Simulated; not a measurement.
Species: Mn I. Configuration: [Ne] 3s2 3p5 3d6 4s2 (not the ground configuration). Method: scalar-relativistic Kohn-Sham, TASK exchange with Perdew-Wang LDA correlation, spin-polarised, spherical densities, finite nucleus; open shells are filled with parallel spins first; meta-GGA in the generalised Kohn-Sham scheme; Fermi nuclear charge, rms radius 3.7057 fm; computed with a radial shooting solver on a logarithmic mesh with Libxc functionals.

Normalised radial functions P(r) = r R(r), r in bohr:

r           4s up
0.003459   0.0274
0.004541   0.0348
0.006008   0.0441
0.007886   0.0549
0.01035    0.0671
0.01359    0.0802
0.01783    0.0929
0.02341    0.1030
0.03097    0.1066
0.04065    0.0987
0.05336    0.0738
0.07004    0.0279
0.09193   -0.0381
0.1207    -0.1131
0.1597    -0.1734
0.2096    -0.1791
0.2751    -0.1032
0.3611     0.0488
0.4739     0.2192
0.6221     0.3048
0.8165     0.2203
1.08      -0.0374
1.418     -0.3410
1.861     -0.5676
2.443     -0.6447
3.207     -0.5557
4.209     -0.3650
5.57      -0.1736
7.311     -0.0592
9.596     -0.0133

4s up: eigenvalue -6.318 eV, 3 radial nodes at r = 0.0793, 0.334, 1.04 bohr, <r> = 2.89 bohr, 90 % of the charge inside 4.38 bohr.

The calculation behind this needed 0.33 s (wall time) on one thread of Arm Neoverse N1. The host was shared with other jobs.
